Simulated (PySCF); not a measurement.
Gas-phase reaction: 4 SbH3 + 3 C4H8 (1-butene) ⇌ 4 Sb(CH3)3

Energies from PySCF, thermal terms from the rigid-rotor harmonic-oscillator model, ideal gas at 1 bar. † marks an energy on the PBE0/def2-TZVP geometry and frequencies; other levels use their own. MP2 freezes the core. All species are closed-shell singlets. B3LYP is the form with VWN-RPA correlation. Sb: scalar-relativistic def2 core potential, no spin-orbit coupling. MP2 isn't extrapolated to the basis-set limit.

LDA/def2-TZVP† gives ΔH°(298 K) = -431 kJ.

**Question.** What do MP2/def2-SVP†, B3LYP/def2-TZVP†, PBE/def2-SVP give?

**Answer.** MP2/def2-SVP†: -349 kJ; B3LYP/def2-TZVP†: -355 kJ; PBE/def2-SVP: -328 kJ. For scale, ΔH°(298 K) is -431 kJ at this level, -428 kJ at ωB97M-V/def2-TZVP†, and runs from -536 to -238 kJ over the 16 levels computed.
